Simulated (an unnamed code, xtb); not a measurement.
Pulling on the Ga1–H2 bond in GaH3Se (SMILES [GaH2][SeH]) (multiplicity 1 held, fragments rigid). Energies count from the point at 1.561 Å.
Geometry at that point (charge 0, multiplicity 1):
```xyz
5

Ga     0.275     0.011    -1.153
H     -0.804    -0.576    -2.117
H      1.662     0.604    -1.556
Se    -0.304    -0.028     1.114
H      0.957     0.590     1.552
```

```tsv
level	energy at R = 4.996 Å (kcal/mol)	cost
GFN2-xTB	87.64	-
R-HF/cc-pVDZ	156.78	-
U-HF/cc-pVDZ	64.16	-
R-MP2/cc-pVDZ	110.71	-
U-MP2/cc-pVDZ	76.96	-
R-SCS-MP2/cc-pVDZ	102.69	-
U-SCS-MP2/cc-pVDZ	79.40	-
R-CCSD/cc-pVDZ	87.86	-
U-CCSD/cc-pVDZ	79.90	-
R-CCSD(T)/cc-pVDZ	72.48	-
U-CCSD(T)/cc-pVDZ	79.92	-
R-CCSDT/cc-pVDZ	80.47	-
R-CCSDT(Q)/cc-pVDZ	79.65	-
CASSCF(2,2)/cc-pVDZ	73.85	-
SC-NEVPT2 on CASSCF(2,2)/cc-pVDZ	77.25	×1
FIC-NEVPT4(SD) on CASSCF(2,2)/cc-pVDZ	79.79	×1
FIC-MRCISD on CASSCF(2,2)/cc-pVDZ	79.75	-
FIC-MRCISD+Q on CASSCF(2,2)/cc-pVDZ	80.28	×1
```

The rows run from 64.16 (U-HF/cc-pVDZ) to 156.78 kcal/mol (R-HF/cc-pVDZ). In cc-pVDZ the value moves U-HF 64.16, U-MP2 76.96, U-CCSD 79.90, U-CCSD(T) 79.92, a shift of 15.76 from U-HF to U-CCSD(T). At this distance R-CCSD ends too high (87.86) and R-CCSD(T) too low (72.48), against 79.65 for R-CCSDT(Q) and 80.28 for FIC-MRCISD+Q: this is a failure of these two methods on a closed-shell reference once the bond is broken, not the bond's true energy.

R- and RO- levels are restricted; in cc, def2 and unpolarised 6-31G sets they are followed outwards from rest. Unrestricted levels (U-) break spin symmetry where that is lower. Active spaces are followed from a long bond inwards. Curves can end on different states.

Cores are frozen in the correlated methods. Filled d and f shells under p-block atoms count as core.

Doubts at one or more of the structures used: a restricted determinant that unrestricted orbitals would lower (R-HF/cc-pVDZ, R-MP2/cc-pVDZ, R-SCS-MP2/cc-pVDZ, R-CCSD/cc-pVDZ, R-CCSD(T)/cc-pVDZ, R-CCSDT/cc-pVDZ, R-CCSDT(Q)/cc-pVDZ); a spin-contaminated determinant (U-HF/cc-pVDZ, U-MP2/cc-pVDZ, U-SCS-MP2/cc-pVDZ, U-CCSD/cc-pVDZ, U-CCSD(T)/cc-pVDZ); other coupled-cluster roots lie near (R-CCSD/cc-pVDZ, R-CCSD(T)/cc-pVDZ, R-CCSDT/cc-pVDZ, R-CCSDT(Q)/cc-pVDZ); T1 above 0.05 (R-CCSD/cc-pVDZ, R-CCSD(T)/cc-pVDZ, R-CCSDT/cc-pVDZ, R-CCSDT(Q)/cc-pVDZ).

Programs: unnamed code; xtb for the GFN methods. Each number belongs to the level named beside it. The GFN methods have no spin term and hold the electronic entropy of 300 K.

Costs are rough ratios of core time to FIC-NEVPT4(SD) on CASSCF(2,2)/cc-pVDZ (about 6 s over the structures, on one shared machine); a dash marks a level with no comparable run of its own.
